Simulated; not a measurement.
All-electron atom: Mo+ in [Kr] 4d4.5 5p0.5 (fractional occupations, a model configuration). Method: scalar-relativistic Kohn-Sham, TASK exchange with Perdew-Wang LDA correlation, spin-polarised, spherical densities, finite nucleus; open shells are filled with parallel spins first (spin-orbit coupling, left out, can overturn this in heavy ions); meta-GGA in the generalised Kohn-Sham scheme; Fermi nuclear charge, rms radius 4.4091 fm; computed with a radial shooting solver on a logarithmic mesh with Libxc functionals.

Normalised radial functions P(r) = r R(r), r in bohr:

r,4p up,4p down,5p up
0.004511,0.0071,0.0073,0.0023
0.006065,0.0121,0.0124,0.0039
0.008154,0.0203,0.0209,0.0065
0.01096,0.0338,0.0347,0.0108
0.01474,0.0553,0.0568,0.0176
0.01966,0.0871,0.0894,0.0278
0.02643,0.1340,0.1375,0.0427
0.03554,0.1958,0.2009,0.0624
0.04778,0.2659,0.2729,0.0848
0.06423,0.3246,0.3331,0.1033
0.08636,0.3334,0.3421,0.1059
0.1161,0.2427,0.2488,0.0765
0.1561,0.0237,0.0239,0.0061
0.2099,-0.2769,-0.2846,-0.0897
0.2799,-0.5012,-0.5143,-0.1591
0.3764,-0.4614,-0.4721,-0.1403
0.506,-0.0653,-0.0631,-0.0054
0.6803,0.5135,0.5298,0.1781
0.9146,0.9450,0.9632,0.2780
1.23,0.9746,0.9792,0.1819
1.653,0.6750,0.6627,-0.0881
2.223,0.3228,0.3018,-0.3801
2.989,0.1020,0.0897,-0.5457
3.986,0.0204,0.0171,-0.5260
5.359,0.0021,0.0016,-0.3595
7.205,0.0001,0.0001,-0.1704
9.687,0.0000,0.0000,-0.0526
13.02,0.0000,0.0000,-0.0089

4p up: eigenvalue -50.575 eV, 2 radial nodes at r = 0.160, 0.524 bohr, <r> = 1.25 bohr, 90 % of the charge inside 1.86 bohr. 4p down: eigenvalue -46.493 eV, 2 radial nodes at r = 0.160, 0.523 bohr, <r> = 1.23 bohr, 90 % of the charge inside 1.82 bohr. 5p up: eigenvalue -6.073 eV, 3 radial nodes at r = 0.159, 0.511, 1.52 bohr, <r> = 3.94 bohr, 90 % of the charge inside 5.91 bohr.

Cost: the calculation behind this needed 0.2 s of wall time on one thread (processor not recorded).
